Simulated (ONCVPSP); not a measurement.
**An odd input for ONCVPSP 4.0.1 (U (Z = 92))**

Command:

```bash
oncvpsp.x < U.dat > U.out
```

Input:

```
# ATOM AND REFERENCE CONFIGURATION
# atsym  z   nc   nv     iexc    psfile
  U 92.00   14    4  -116133      upf
#
#   n    l    f
    1    0    2.00
    2    0    2.00
    2    1    6.00
    3    0    2.00
    3    1    6.00
    3    2   10.00
    4    0    2.00
    4    1    6.00
    4    2   10.00
    4    3   14.00
    5    0    2.00
    5    1    6.00
    5    2   10.00
    6    0    2.00
    5    3    3.00
    6    1    6.00
    6    2    2.00
    7    0    1.00
#
# PSEUDOPOTENTIAL AND OPTIMIZATION
# lmax
    3
#
#   l,   rc,      ep,       ncon, nbas, qcut
    0    3.80    0.00    5   10    1.60
    1    2.95    0.00    4    8    3.70
    2    4.00    0.00    1    9    4.00
    3    1.85    0.00    4    9    7.70
#
# LOCAL POTENTIAL
# lloc, lpopt,  rc(5),   dvloc0
    3    5    1.85    0.00
#
# VANDERBILT-KLEINMAN-BYLANDER PROJECTORs
# l, nproj, debl
    0    2    3.60
    1    1    0.80
    2    2    3.50
    3    0    3.30
#
# MODEL CORE CHARGE
# icmod, fcfact, rcfact
    0    0.00    0.00
#
# LOG DERIVATIVE ANALYSIS
# epsh1, epsh2, depsh
   -2.00    5.00    0.02
#
# OUTPUT GRID
# rlmax, drl
    6.00    0.01
#
# TEST CONFIGURATIONS
# ncnf
    4
# nvcnf
#   n    l    f
    4
    5    3    3.00
    6    1    6.00
    6    2    1.00
    7    0    2.00
#
    4
    5    3    3.00
    6    1    6.00
    6    2    1.00
    7    0    1.00
#
    4
    5    3    3.00
    6    1    6.00
    6    2    1.00
    7    0    0.00
#
    4
    5    3    3.00
    6    1    6.00
    6    2    1.50
    7    0    1.50
#
```

This is an input that runs to its end, with one change: ncon of l = 2 set to 1. The unchanged file is no sound one. Note: ghosts flagged at negative energy: s at -101.6 eV, p at -16.6 eV; GHOST(+) flagged for d at 135.2 eV. A true bound ghost makes a file unfit for plane-wave use.

Task: How does the run end?

Result: The program refuses the input: "test_data: must have 3 <= ncon <= 5, l= 2".

```
ONCVPSP  (Optimized Norm-Conservinng Vanderbilt PSeudopotential)
scalar-relativistic version 4.0.1

test_data: must have 3 <= ncon <= 5, l=   2
test_data: must have ncon+3 <= nbas <= ncon+5, l=   2
 for nproj=2
ERROR: test_data found   2 ERROR; stopping
```
